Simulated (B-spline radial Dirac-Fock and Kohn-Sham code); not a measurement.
## EELS cross sections of the Fl N3 (4p3/2) edge

System: the Fl atom in the configuration [Rn] 5f14 6d10 7s2 7p2 (predicted ground configuration). These are calculated numbers from a radial atomic solver; the model is the first Born approximation with generalised oscillator strengths from a Dirac-Hartree-Slater potential (longitudinal and transverse terms; continuum final states only, so no white lines or fine structure). The edge is taken at 2155.1 eV (orbital energy of the model).

The run's input, task.json:

```json
{"items": [{
  "Z": 114,
  "q": 0,
  "cfg": [[1, 0, 2], [2, 0, 2], [2, 1, 6], [3, 0, 2], [3, 1, 6], [3, 2, 10], [4, 0, 2], [4, 1, 6], [4, 2, 10], [4, 3, 14], [5, 0, 2], [5, 1, 6], [5, 2, 10], [5, 3, 14], [6, 0, 2], [6, 1, 6], [6, 2, 10], [7, 0, 2], [7, 1, 2]],
  "A": 290,
  "rrms": 6.1036,
  "do": "eels",
  "beams": [[60, 10], [60, 50], [60, 100], [80, 5], [80, 20], [80, 50], [100, 5], [100, 10], [100, 20], [100, 50], [120, 10], [120, 100], [200, 5], [300, 20]]
}]}
```

Launch: `python xray2_run.py task.json out`

Edge shape dσ/dE in barn per eV:

```csv
E − edge (eV),"100 kV, 5 mrad","200 kV, 5 mrad","300 kV, 20 mrad"
1,0.0323,0.0642,0.331
3,0.0376,0.0751,0.380
6,0.0433,0.0866,0.433
10,0.0479,0.0957,0.485
15,0.0506,0.101,0.523
20,0.0510,0.102,0.532
30,0.0499,0.0995,0.526
40,0.0488,0.0973,0.519
50,0.0480,0.0957,0.517
65,0.0470,0.0938,0.519
80,0.0459,0.0917,0.514
100,0.0441,0.0884,0.498
125,0.0421,0.0846,0.481
150,0.0403,0.0812,0.465
200,0.0369,0.0747,0.437
250,0.0338,0.0687,0.411
300,0.0311,0.0633,0.387
```

For the first setting the maximum lies 20 eV above the edge. The intensity 300 eV above the edge is 61 % of the maximum.
